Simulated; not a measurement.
One geometry of V(NEt2)Me3 (C₇H₁₉NV), several levels of theory.

```yaml
crystal:
  periodic: [false, false, false]
  atoms:
    - {symbol: V, position_ang: [0.066030, -0.091235, -1.243078]}
    - {symbol: N, position_ang: [0.080621, -0.044629, 0.579873]}
    - {symbol: C, position_ang: [1.036523, 0.752779, 1.341924]}
    - {symbol: C, position_ang: [0.444855, 2.029636, 1.950496]}
    - {symbol: C, position_ang: [-0.984622, -0.712028, 1.322416]}
    - {symbol: C, position_ang: [-0.517648, -1.959834, 2.083261]}
    - {symbol: H, position_ang: [1.872100, 1.020413, 0.660793]}
    - {symbol: H, position_ang: [1.497272, 0.128746, 2.144728]}
    - {symbol: H, position_ang: [0.004186, 2.671147, 1.160937]}
    - {symbol: H, position_ang: [-0.349752, 1.809319, 2.691887]}
    - {symbol: H, position_ang: [1.232139, 2.610345, 2.472544]}
    - {symbol: H, position_ang: [-1.471866, 0.003601, 2.027027]}
    - {symbol: H, position_ang: [-1.775334, -1.002464, 0.596136]}
    - {symbol: H, position_ang: [-0.076729, -2.698658, 1.382830]}
    - {symbol: H, position_ang: [0.249575, -1.713758, 2.846649]}
    - {symbol: H, position_ang: [-1.368955, -2.439433, 2.609275]}
    - {symbol: C, position_ang: [1.898430, 0.140693, -2.090463]}
    - {symbol: H, position_ang: [1.825235, 0.117419, -3.200978]}
    - {symbol: H, position_ang: [2.622321, -0.634734, -1.753843]}
    - {symbol: H, position_ang: [2.276482, 1.143667, -1.787203]}
    - {symbol: C, position_ang: [-1.090516, 1.510164, -1.715815]}
    - {symbol: H, position_ang: [-1.140302, 1.480917, -2.830285]}
    - {symbol: H, position_ang: [-0.643034, 2.480400, -1.406838]}
    - {symbol: H, position_ang: [-2.124146, 1.445278, -1.310666]}
    - {symbol: C, position_ang: [-0.760329, -1.783652, -2.014323]}
    - {symbol: H, position_ang: [-0.622563, -1.783063, -3.118941]}
    - {symbol: H, position_ang: [-1.853349, -1.763735, -1.803624]}
    - {symbol: H, position_ang: [-0.326604, -2.717301, -1.594718]}
basis:
  gaussian: {orbitals: def2-TZVP, initial_orbitals: start.molden}
magnetization: {spin_polarized: true, initial_magnetization: 1}
hamiltonian: {xc: r2scan, dispersion: d4}
scf: {omitted_lower_state_checks: [starts]}
output: {orbitals: {seedname: orbitals}}
```

The file start.molden holds the orbitals of an earlier run on this structure, at another level or in another basis.

```sh
$ dft run in.yaml --threads 6 --pin off --events-out ev --progress --plain --max-ram 7833MiB
```

Output, abridged:

```
Functional definition: r2SCAN
2685 factors; their error is unknown
mean field evaluation 1: about -34743.8276 eV, gradient 5.4e0 eV
mean field evaluation 2: about -34743.9507 eV, gradient 1.6e-1 eV
mean field evaluation 4: about -34743.8947 eV, gradient 1.7e-3 eV
mean field evaluation 8: about -34743.8947 eV, gradient 1.9e-5 eV
mean field -34743.89465103 eV, -1276.8145781676 hartree, gradient 1.9e-5 eV, S^2 0.778686; 0 other end points of the search recorded, 0 dependent functions left out
reference -34743.89467223 eV, -1276.8145789468 hartree; 46, 45 occupied and 361, 362 virtual orbitals, 2685 factors
Total energy: -34744.10069218 eV, -1276.8221500403 hartree
Checks for a lower state left out: starts
```

Hardware: 6 threads of Intel Xeon on a shared host. Wall time 39 s, peak host memory 1.3 GiB.

As the first input, with `gaussian: {orbitals: def2-SVP, initial_orbitals: start.molden}`, `hamiltonian: {xc: pbe}`, `correlation: {method: rpa}` and without the key `output` (abridged; 23 s):

```
Functional definition: PBE
mean field -34718.26745201 eV, -1275.8727959743 hartree, gradient 3.9e-6 eV, S^2 0.766556
13 core orbitals not correlated: weight in the atoms' cores, before any rotation towards them, 1.000 or more for the frozen orbitals, at most 0.000 for the correlated occupied ones
Total energy: -34707.16009696 eV, -1275.4646082052 hartree
Checks for a lower state left out: starts
```

Geometry: PBE-D4/def2-SVP.

Correlated methods freeze 13 core orbitals; core or outer-core shells of V are correlated, in sets that lack core-valence functions.
